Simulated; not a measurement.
Values are calculated unless marked as measured or tabulated.
At71+, configuration [Ne] 3s2 3p2 (the NIST ground configuration).

Code: a radial shooting solver on a logarithmic mesh with Libxc functionals. Model: scalar-relativistic Kohn-Sham, PBE, spin-unpolarised, spherical densities, point nucleus.

Energy parts (Ry):
| part | energy |
|---|---|
| total | -32956.7524 |
| kinetic | 39182.7588 |
| electron-nucleus | -74401.8887 |
| Hartree | 2633.3011 |
| exchange-correlation | -370.9236 |

Orbitals (lengths in bohr, moments of r in powers of bohr; <r^-3> diverges for s and p1/2):
orbital  occ.  eigenvalue (Ry)  <1/r>  <r^-3>      <r>       <r^4>
1s          2        -7522.976  107.5       -  0.01527   2.938e-07
2s          2        -1729.173  25.55       -  0.06357  0.00003957
2p          6        -1540.250  22.11   35080  0.05799  0.00003304
3s          2        -698.9675  10.24       -   0.1540    0.001075
3p          2        -644.0442  9.258    9974   0.1534    0.001122

The highest occupied level is 3p at -8762.7 eV. Summed over all electrons, <r^2> = 0.1434 bohr^2, which gives a Langevin (diamagnetic) susceptibility term of -0.114 x 10^-6 cm^3/mol. For comparison, the ionisation energy in NIST's Atomic Spectra Database is 9330 eV (theoretical). In exact Kohn-Sham theory the highest level is minus the ionisation energy, but local and semilocal functionals leave it too shallow, through self-interaction and a potential that decays too fast; potentials with the right tail come closer. The density falls to 0.001 e/bohr^3 at r = 0.47 bohr.

Beside tabulated values, note that spin-unpolarised runs miss the spin-polarisation part of the exchange energy of open shells, and scalar-relativistic runs lack spin-orbit coupling.

Cost: the run behind this took 0.07 s of wall time on one thread (processor not recorded).
